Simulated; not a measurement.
`O[SiH2]C=S` + H₂ → `[SiH3]C=S` + H₂O at 700 K and 1 bar (hydrogenolysis of the Si–O bond).

Program: an electronic-structure code. Geometries: PBE0-D4/def2-TZVP. ΔE: electronic, gas phase. CBS: MP2 limit from def2 TZ/QZ plus the TZ coupled-cluster correction, frozen cores. This one scheme is used for every species. Each species was taken in one conformer, which may not be the lowest.

```tsv
species	CCSD(T)/CBS energy (Eh)	H − E (kJ/mol)	S (J/(mol·K))
`O[SiH2]C=S`	-802.50269	188.8	411.8
H₂	-1.17544	46.8	155.3
`[SiH3]C=S`	-727.26865	160.4	377.6
H₂O	-76.37941	80.5	218.4
```

H − E and S are ideal-gas, rigid-rotor, harmonic terms from PBE0-D4/def2-TZVP, for one conformer and one mirror image of each species. For small species the MP2-based limit differs from directly extrapolated CCSD(T) by up to some mEh (0.8 for H₂); such offsets cancel only in part. 1 Eh = 2625.50 kJ/mol, R = 8.31446 J/(mol·K).

Q: By hand: ΔE, ΔH, ΔS and ΔG.

A: ΔE = (-727.26865) + (-76.37941) − (-802.50269) − (-1.17544) = 0.03007 Eh = 78.9 kJ/mol. Δ(H − E) = 160.4 + 80.5 − 188.8 − 46.8 = 5.3, so ΔH = 84.2 kJ/mol. ΔS = 377.6 + 218.4 − 411.8 − 155.3 = 28.9 J/(mol·K). ΔG = 84.2 − 700 × (28.9)/1000 = 64.0 kJ/mol.

Q: By hand: the equilibrium constant, and the temperature at which ΔG would vanish if ΔH and ΔS stayed fixed.

A: log₁₀ K = −ΔG/(RT ln 10) = -4.8. ΔG = 0 at ΔH/ΔS = 2913 K, far beyond where these terms or the molecules hold.

ΔH outweighs TΔS. A doubt of 5 kJ/mol in ΔE shifts log₁₀ K by 0.4 here. Other conformers and mirror images would add mixing entropy, several J/(mol·K) or more a flexible species. These are equilibria of isolated gas molecules and say nothing of rates. Largest T1 diagnostic: 0.015 (customary marks: 0.02 for closed shells, 0.045 for open ones).

Wall-clock times of runs on species here (2 to 8 atoms): PBE0-D4/def2-TZVP relaxation (4 runs), 0.15 to 46 s each; PBE0-D4/def2-TZVP vibrational analysis (4 runs), 0.15 s to 2.2 min each. They ran on 2 threads of Arm Neoverse V1 (where recorded). Some hosts were shared, and the program was a development build.
